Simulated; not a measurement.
Dispersion coefficients C6 (hartree bohr^6) between ground-configuration atoms and ions, from the Casimir-Polder integral (3/pi) of alpha_A(iw) alpha_B(iw). Calculated with a radial shooting solver on a logarithmic mesh with Libxc functionals: scalar-relativistic Kohn-Sham, LB94 model potential, spin-unpolarised, spherical densities, finite nucleus; Fermi nuclear charge, rms radius of each element as measured or else 0.836 A^(1/3) + 0.57 fm. Response by self-consistent Sternheimer equations with the Hartree and adiabatic LDA kernel, the relativistic mass of each level held fixed and spin-orbit coupling left out.

\begin{tabular}{lrrrrrrr}
C6 & Kr & Kr+ & Kr2+ & Kr3+ & Kr4+ & Kr5+ & Kr6+ \\ \hline
Kr & 130.0 &  &  &  &  &  &  \\
Kr+ & 91.60 & 65.18 &  &  &  &  &  \\
Kr2+ & 67.39 & 48.28 & 35.95 &  &  &  &  \\
Kr3+ & 50.89 & 36.63 & 27.37 & 20.88 &  &  &  \\
Kr4+ & 39.09 & 28.21 & 21.12 & 16.14 & 12.49 &  &  \\
Kr5+ & 30.38 & 21.94 & 16.44 & 12.58 & 9.743 & 7.603 &  \\
Kr6+ & 23.92 & 17.25 & 12.91 & 9.875 & 7.651 & 5.975 & 4.700 \\
\end{tabular}

Static polarisabilities (bohr^3): Kr ([Kr]) 16.93, Kr+ ([Ar] 3d10 4s2 4p5) 10.65, Kr2+ ([Ar] 3d10 4s2 4p4) 7.327, Kr3+ ([Ar] 3d10 4s2 4p3) 5.320, Kr4+ ([Ar] 3d10 4s2 4p2) 4.013, Kr5+ ([Ar] 3d10 4s2 4p1) 3.122, Kr6+ ([Ar] 3d10 4s2) 2.510. The combination rule 2 Ca Cb / ((alpha_b/alpha_a) Ca + (alpha_a/alpha_b) Cb) gives 27.37 for Kr3+-Kr2+, against 27.37 from the integral.

Cost: 7 timed runs behind this took 0.33 to 3 s of wall time each (median 0.39 s), on one thread (processor not recorded).
